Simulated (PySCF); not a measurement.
A species of formula C5H7FN2 has this rotational fingerprint, computed with CAM-B3LYP/def2-SVPD in PySCF (dipole) on a GFN2-xTB geometry, gas phase:

```
Rotational constants : A = 4989, B = 1368, C = 1187 MHz
Dipole components    : |μa| = 3.36 D, |μb| = 1.95 D, |μc| = 1.25 D
Inertial defect      : -45.14 u·Å²
κ                    : -0.91
```

**Question.** Which structure is it? (One computed conformer of each.)
A. `[CH3:1][CH2:2][n:3]1[n:4][cH:5][cH:6][c:7]1[F:8]` with C1–C2–N3–N4 95°
B. `[F:1][CH2:2][CH2:3][n:4]1[cH:5][cH:6][n:7][cH:8]1` with F1–C2–C3–N4 -74°, C2–C3–N4–C5 76°

**Answer.** B. It is FCCn1ccnc1, a near-prolate asymmetric top, point group C1. The candidates at the same level (rigid rotor, commonest isotopes):

```csv
SMILES,A (MHz),B (MHz),C (MHz),μa (D),μb (D),μc (D),Δ (u·Å²),point group,rotor
CCn1nccc1F,3235,2024,1376,0.90,0.65,0.02,-38.69,C1,asymmetric top
FCCn1ccnc1,4989,1368,1187,3.36,1.95,1.25,-45.14,C1,near-prolate asymmetric top
```

`CCn1nccc1F` has B 48 % too high. No structure here is proved a minimum.

Of two timed runs behind this (TDDFT CAM-B3LYP/def2-SVPD; inputs of 15 atoms), the shorter needed 54 s of wall time and the longer 2.2 min, on one thread of Arm Neoverse V1 (where recorded). Some hosts were shared, so the times are rough.
